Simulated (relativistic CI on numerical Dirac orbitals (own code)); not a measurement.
Method of calculation: Dirac-Coulomb-Breit CI, KLI orbitals optimised for each configuration, model QED (radiative potential, 1s self-energy scaled to tabulated hydrogen-like ionisation energies), unscaled Slater integrals (own radial code, finite nucleus).

The strongest absorption lines from the ground level of an ion, among the configurations computed and to levels below about 1380 eV (vacuum wavelength in Å, gf): 9.5752 (0.51), 16.767 (3.9), 16.937 (0.95), 17.621 (1.1), 30.240 (3.9), 32.397 (1.1), 33.144 (1.8), 34.394 (0.64).

Which ion is it?
A. Ac⁵²⁺
B. Es⁶²⁺
C. Mt⁷²⁺
D. Es⁶⁰⁺

B. Es⁶²⁺ has 37 electrons and the ground level 4s2.4p6.4d 2D_3/2; the strongest line goes to 4s2.4p6.4f 2F°_5/2. The pattern of lines fixes the number of electrons, and along that sequence the line energies rise steadily with the charge (about as its square where n changes within one kind of shell, about linearly where n is kept but much faster in heavy ions where fine structure, which grows about as Z⁴, sets the gap, and irregularly where shells cross), which fixes Z. Configurations outside the model, such as inner-shell arrays, can give stronger lines. At this charge energies of transitions that change n are usually good to better than 1 %, and those within a shell (Δn = 0) to a few per cent.

LS names give the leading component of a level, which can be under half, so a name can repeat, a term be missing and a line seem to break the LS rules.

Time and hardware: the run behind this took 1.9 s on one thread of Intel Xeon Platinum 8488C (Sapphire Rapids). The host was shared with other jobs, which can slow a run.
